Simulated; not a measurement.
All-electron atom: Si+ in [Ne] 3s1.5 3p1 3d0.5 (fractional occupations, a model configuration). Calculated with a radial shooting solver on a logarithmic mesh with Libxc functionals: non-relativistic Kohn-Sham, BLYP, spin-polarised, spherical densities, point nucleus; open shells are filled with parallel spins first.

Local quantities along the radius. ELF = 1/(1 + alpha^2) is the electron localisation function; alpha = (tau - tau_W)/tau_unif compares the Pauli kinetic energy density with that of the uniform gas (summed over spins); -r V(r) is the screened charge that the Kohn-Sham potential of spin up presents (atomic units).

r (bohr)    ELF     alpha  -r V(r)
0.005305  1.000  0.008964    13.84
0.006908  1.000  0.009523    13.78
0.008923  1.000   0.01028    13.71
0.01162   1.000   0.01139    13.60
0.01513   1.000   0.01302    13.47
0.0197    1.000   0.01550    13.30
0.02545   1.000   0.01934    13.08
0.03314   0.999   0.02602    12.80
0.04315   0.999   0.03836    12.45
0.05574   0.996   0.06243    12.03
0.07258   0.986    0.1189    11.51
0.0945    0.934    0.2661    10.89
0.1221    0.700    0.6547    10.20
0.159     0.306     1.507    9.383
0.207     0.215     1.913    8.465
0.2695    0.440     1.129    7.523
0.3482    0.740    0.5921    6.565
0.4533    0.855    0.4112    5.559
0.5903    0.856    0.4109    4.641
0.7625    0.702    0.6521    3.889
0.9929    0.204     1.973    3.262
1.293     0.105     2.924    2.757
1.67      0.527    0.9481    2.502
2.175     0.747    0.5819    2.184
2.832     0.514    0.9719    1.889
3.687     0.151     2.368    1.659
4.763     0.033     5.401    1.492
6.202     0.010     10.03    1.368
8.076     0.002     20.38    1.280
10.43     0.000     60.34    1.211

On this mesh the ELF has minima near r = 0.21, 1.1 bohr, which separate the shells, and maxima near 0.52 (0.87), 2.2 (0.75).

Self-consistent cycle (total energy in hartree, residual of the potential): 1: -288.310080, 2e+00; 2: -288.659653, 1e+00; 3: -288.825389, 2e-01; 4: -288.826452, 4e-02; 5: -288.826572, 1e-02; 6: -288.826596, 1e-03; 7: -288.826596, 3e-05; 8: -288.826596, 2e-05; 9: -288.826596, 2e-07; 10: -288.826596, 1e-07; 11: -288.826596, 1e-07; 12: -288.826596, 7e-09; 13: -288.826596, 1e-09.

Run time: the calculation behind this took 0.12 s on one thread (processor not recorded).
